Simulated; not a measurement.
Excited configurations of Sg: one electron is placed in a higher orbital outside [Rn] 5f14 6d3 7s2. The ground configuration is [Rn] 5f14 6d4 7s2. All-electron calculation, Dirac Kohn-Sham, PBE, spin-unpolarised, spherical densities, point nucleus; open shells are shared between the two j in proportion to 2j + 1. Program: a radial shooting solver on a logarithmic mesh with Libxc functionals. Excitation = E - E(ground); binding = E(ion) - E, where the ion is the core of charge +1; n* = 1/sqrt(2 binding) in atomic units, and the quantum defect is n - n*. Eigenvalue and <r> are those of j = l + 1/2.

outer orbital  excitation (eV)  binding (eV)     n*  quantum defect  eigenvalue (eV)  <r> (bohr)
6f                       6.724         0.919  3.848           2.152           -0.430       17.04
7p                       2.954         4.690  1.703           5.297           -1.801       4.962
7d                       6.081         1.562  2.951           4.049           -0.709       10.81
7f                       7.002         0.641  4.607           2.393           -0.367       28.67

The Delta-SCF ionisation energy is 7.643 eV (NIST Atomic Spectra Database: 7.8 eV, semi-empirical). Self-interaction in the functional shifts the binding energies and quantum defects, so they are the method's values and not measured ones. Spin polarisation and multiplet splitting are left out, so open shells lie too high by an amount that depends on their filling. Sharing an open shell by 2j + 1 raises it above the true ground level by a part of the spin-orbit splitting, which enters the differences from NIST.

Beside tabulated values, note that spin-unpolarised runs miss the spin-polarisation part of the exchange energy of open shells.

Run times: 6 timed runs behind this needed 0.23 to 0.34 s of wall time each (median 0.26 s), on one thread (processor not recorded).
